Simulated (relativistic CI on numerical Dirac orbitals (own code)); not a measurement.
# One change at a time: Lv60+

Base calculation: Dirac-Coulomb-Breit CI, separate exchange-only KLI orbitals for each configuration, model QED (radiative potential, 1s self-energy scaled to tabulated hydrogen-like ionisation energies up to Z = 110 and extrapolated), unscaled Slater integrals.

Configuration list (outside the closed core [Ar] 3d10): 4s2 4p6 4d10 4f10, 4s2 4p6 4d9 4f11, 4s2 4p6 4d8 4f12, 4s2 4p6 4d10 4f9 5s, 4s2 4p6 4d10 4f8 5s2, 4s2 4p5 4d10 4f11, 4s2 4p4 4d10 4f12, 4s 4p6 4d10 4f11, 4s2 4p5 4d9 4f12, 4p6 4d10 4f12, 4s 4p6 4d9 4f12. Levels of other configurations are missing.

Variants: (1) configuration mixing switched off. Shifts of the energy above 4s2 4p6 4d10 4f10 5I_8, in cm⁻¹, for the lowest level and the first level of each name with at least 55 % of one term (blank where a level changes its place among those of its configuration and J or its character, or is not in the variant):

| Level | Base | Δ(1) |
| --- | --- | --- |
| 4s2 4p6 4d10 4f10 5I_8 | 0 | 0 |
| 4s2 4p6 4d10 4f10 3P_0 | 324889 | +14123 |
| 4s2 4p6 4d10 4f10 5I_7 | 371981 | -183 |
| 4s2 4p6 4d10 4f10 3L_9 | 452031 | -1587 |
| 4s2 4p6 4d10 4f10 3M_10 | 487425 | -2638 |
| 4s2 4p6 4d10 4f10 3P_1 | 736857 | +9681 |
| 4s2 4p6 4d10 4f10 5I_6 | 771256 | +849 |
| 4s2 4p6 4d10 4f10 5F_2 | 831891 | +4572 |
| 4s2 4p6 4d10 4f10 3M_9 | 856641 | -2246 |

At this charge energies of transitions that change n are usually good to better than 1 %, and those within a shell (Δn = 0) to a few per cent.

Ionisation energy from the two ground configurations alone: base 3864.92 eV.

LS names give the leading component of a level, which can be under half, so a name can repeat, a term be missing and a line seem to break the LS rules.

Of two timed runs behind this, the shorter took 1.2 s of wall time and the longer 1.3 s, on one thread (processor not recorded).
